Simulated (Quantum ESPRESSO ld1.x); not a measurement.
Bk III, configuration [Rn] 5f9.

Calculated with ld1.x of Quantum ESPRESSO 7.5: scalar-relativistic Kohn-Sham, BLYP, spin-unpolarised, spherical densities, point nucleus.

Energy parts (hartree):
part                      energy
total                 -32078.118
kinetic                38749.794
electron-nucleus      -82100.636
Hartree                11793.918
exchange-correlation    -521.194

Orbitals (lengths in bohr, moments of r in powers of bohr; r(max) is where P^2 peaks):
orbital  occ.  eigenvalue (hartree)    r(max)
1s          2              -4865.49  0.007334
2s          2              -929.008   0.04435
2p          6              -755.395   0.03857
3s          2              -238.839    0.1260
3p          6              -191.299    0.1303
3d         10              -153.681    0.1068
4s          2              -63.0541    0.2799
4p          6              -47.5787    0.3021
4d         10              -33.2659    0.3047
4f         14              -18.5155    0.2619
5s          2              -14.6872    0.5735
5p          6              -9.78233    0.6407
5d         10              -4.96933    0.7174
6s          2              -2.51683     1.210
6p          6              -1.38458     1.470
5f          9              -0.64134    0.8975

The highest occupied level is 5f at -17.452 eV. Summed over all electrons, <r^2> = 55.01 bohr^2, which gives a Langevin (diamagnetic) susceptibility term of -43.6 x 10^-6 cm^3/mol.

The run behind this took 0.85 s of wall time on one thread of Intel Xeon at 2.6 GHz. The host was shared, so the time is rough.
